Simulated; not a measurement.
Species: Li III. Configuration: 1s1. Method: Dirac Kohn-Sham, BLYP, spin-unpolarised, spherical densities, point nucleus; computed with a radial shooting solver on a logarithmic mesh with Libxc functionals.

Normalised radial functions P(r) = r R(r) (large component), r in bohr:

```
   r/bohr * 1s1/2 (the largest magnitude, 1.25, reaches the edge; | marks zero)
  0.02869 |           *
   0.0334 |             *
  0.03889 |               *
  0.04527 |                 *
   0.0527 |                   *
  0.06135 |                      *
  0.07142 |                         *
  0.08315 |                            *
   0.0968 |                                *
   0.1127 |                                   *
   0.1312 |                                       *
   0.1527 |                                          *
   0.1778 |                                              *
    0.207 |                                                 *
    0.241 |                                                   *
   0.2805 |                                                     *
   0.3266 |                                                      *
   0.3802 |                                                      *
   0.4461 |                                                    *
   0.5194 |                                                *
   0.6046 |                                            *
   0.7039 |                                      *
   0.8195 |                                *
    0.954 |                         *
    1.111 |                  *
    1.293 |            *
    1.505 |        *
    1.752 |    *
     2.04 |  *
```

1s1/2: eigenvalue -99.292 eV, 0 radial nodes, <r> = 0.515 bohr, 90 % of the charge inside 0.921 bohr.

Time and hardware: the calculation behind this took 0.02 s (wall time) on one thread (processor not recorded).
